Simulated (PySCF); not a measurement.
ammonium with 1 NH3 (H7N2), SMILES N.[NH4+] (of its parts, which are bonded in the computed structure), charge +1, multiplicity 1.

Coordinates come from a PBE0-D3(BJ)/def2-TZVP optimisation. The geometry has at least one imaginary mode, so it is a saddle point at that level.

Two levels are set side by side: PBE/def2-TZVPD (PySCF) and ωB97X/def2-TZVPD (PySCF). Same geometry, gas phase. Differences are taken from unrounded values.

| quantity | ωB97X |
|---|---|
| orbital gap (eV) | 14.17 |
| highest occupied level (eV) | -16.90 |
| lowest empty level (eV) | -2.72 |
| mean polarisability (bohr³) | 23.1 |

**Question.** What does PBE give, and how far is it from ωB97X? (The exact figures need the calculation; the answer reports its results.)

**Answer.** 
| quantity | PBE | PBE minus ωB97X |
|---|---|---|
| orbital gap (eV) | 7.54 | -6.64 |
| highest occupied level (eV) | -13.00 | 3.89 |
| lowest empty level (eV) | -5.47 | -2.75 |
| mean polarisability (bohr³) | 24.1 | 1.0 |

PBE's occupied levels lie high since its potential decays too fast outside the molecule; exact exchange lowers them and widens the gap. Loosely held outer electrons make PBE densities more polarisable. Differences between two approximate levels are no errors against the true value.

Rough cost on one machine, each run with all the roots and properties that it gave: ωB97X against PBE within a factor of 2.
